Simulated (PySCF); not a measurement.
Energy profile

The step: CH₃BF₂ ([CH3][B]([F])[F]) + H₂S → BHSF₂ ([F][B]([F])[SH]) + CH₄; bonds formed: B1–S6, C2–H5; bonds broken: B1–C2, H5–S6 (atoms numbered as in the saddle structure below).

| atom | x (Å) | y (Å) | z (Å) |
| --- | --- | --- | --- |
| B1 | -0.8001 | 0.1943 | -0.0279 |
| C2 | 0.7742 | 0.0352 | -0.7956 |
| F3 | -1.7210 | -0.3814 | -0.8239 |
| F4 | -0.9659 | 1.4802 | 0.3355 |
| H5 | 0.3301 | -0.5908 | 0.3974 |
| S6 | -0.6423 | -0.9952 | 1.6736 |
| H7 | 1.6171 | 0.5394 | -0.3232 |
| H8 | 1.0717 | -0.9285 | -1.2116 |
| H9 | 0.4298 | 0.6568 | -1.6276 |
| H10 | -0.0939 | -0.0101 | 2.4034 |

Electronic energies by CCSD(T) at an estimated basis limit (MP2 extrapolated from triple and quadruple zeta, plus CCSD(T) − MP2 in triple zeta), on PBE0-D4/def2-TZVP structures; CH$_{5}$BF$_{2}$S, closed shell; no counterpoise correction. PySCF 2.14 with density fitting (its default auxiliary sets; JK sets also for MP2 and CCSD(T)); basis: def2-TZVPP and def2-QZVPP; cores frozen in the correlated methods. Extrapolation: Hartree–Fock as exp(−7.88 √X), correlation as X^−2.97.

Question: Give the profile in kcal/mol, counted from the separated reactants. (To be estimated.)

Answer: Computed:
```csv
point,kcal/mol
"separated: CH$_{3}$BF$_{2}$ (linked as [CH3][B]([F])[F]; B1, C2, F3, F4, H7, H8, H9; singlet) + H$_{2}$S (H5, S6, H10; singlet)",0.00
start structure,-2.88
saddle,38.39
end structure,-13.10
"separated: BHSF$_{2}$ (linked as [F][B]([F])[SH]; B1, F3, F4, S6, H10; singlet) + CH$_{4}$ (C2, H5, H7, H8, H9; singlet)",-11.91
```

The T1 diagnostic stays at or below 0.013. The end structure is not quite a true minimum (one mode of 36i cm⁻¹).

For scale, one of the runs: CCSD(T)/def2-TZVPP, 236 basis functions, launched by `OMP_NUM_THREADS=4 python run.py`. Hardware: 4 CPU threads of an Arm Neoverse V2, shared host. Wall time 19 min; peak host memory 5.2 GiB.
